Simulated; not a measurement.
Reactions of Ge$_{2}$H$_{7}$N, SMILES `[GeH3][NH][GeH3]`.

Gas-phase electronic energies from the program, PBE0-D4/def2-TZVP geometries. CCSD(T)/CBS adds triple-zeta CCSD(T) − MP2 to the extrapolated MP2 energy (def2 sets, frozen cores). This one scheme is used for every species. Functionals use def2-TZVPP. Open shells (•) are unrestricted, without spin–orbit coupling. For Ge outer-core shells are correlated without core-valence functions, which leaves a few kJ/mol of doubt a bond. Scalar relativity is left out up to krypton. One conformer a species, not always the lowest.

```json
{"reaction": "`[GeH3][NH][GeH3]` + `[AlH2][CH2][AlH2]` → `[AlH2][CH]([AlH2])[GeH3]` + `[NH2][GeH3]`", "PBE0-D4 (eV)": "-0.01", "CCSD/CBS(def2) (eV)": "0.01", "HF/CBS(def2) (eV)": "0.18", "CCSD(T)/CBS(def2) (eV)": "-0.01"}
{"reaction": "`[GeH3][NH][GeH3]` + `NC=O` → `O=C[NH][GeH3]` + `[NH2][GeH3]`", "PBE0-D4 (eV)": "-0.07", "CCSD/CBS(def2) (eV)": "-0.09", "HF/CBS(def2) (eV)": "-0.07", "CCSD(T)/CBS(def2) (eV)": "-0.09"}
{"reaction": "`[GeH3][NH][GeH3]` → `[GeH3]`• + `[NH][GeH3]`•", "PBE0-D4 (eV)": "3.84", "CCSD/CBS(def2) (eV)": "4.01", "HF/CBS(def2) (eV)": "2.73", "CCSD(T)/CBS(def2) (eV)": "4.12"}
{"reaction": "`[GeH3][NH][GeH3]` → `[NH2][GeH3]` + `[GeH2]`", "PBE0-D4 (eV)": "1.84", "CCSD/CBS(def2) (eV)": "1.79", "HF/CBS(def2) (eV)": "1.60", "CCSD(T)/CBS(def2) (eV)": "1.84"}
{"reaction": "`[GeH3][NH][GeH3]` + `C#N` → `N#[C][GeH3]` + `[NH2][GeH3]`", "PBE0-D4 (eV)": "-0.22", "CCSD/CBS(def2) (eV)": "-0.17", "HF/CBS(def2) (eV)": "-0.21", "CCSD(T)/CBS(def2) (eV)": "-0.17"}
```

Largest T1 diagnostic: 0.016, for `NC=O`.

Wall-clock times of runs on species here (3 to 12 atoms): PBE0-D4/def2-TZVPP single point (11 runs), 0.3 to 5.5 s each; PBE0-D4/def2-TZVP vibrational analysis (11 runs), 3 s to 2.8 min each. They ran on 2 to 4 threads of various AMD EPYC and Arm Neoverse processors (where recorded). Some hosts were shared with other jobs. The program was a development build.
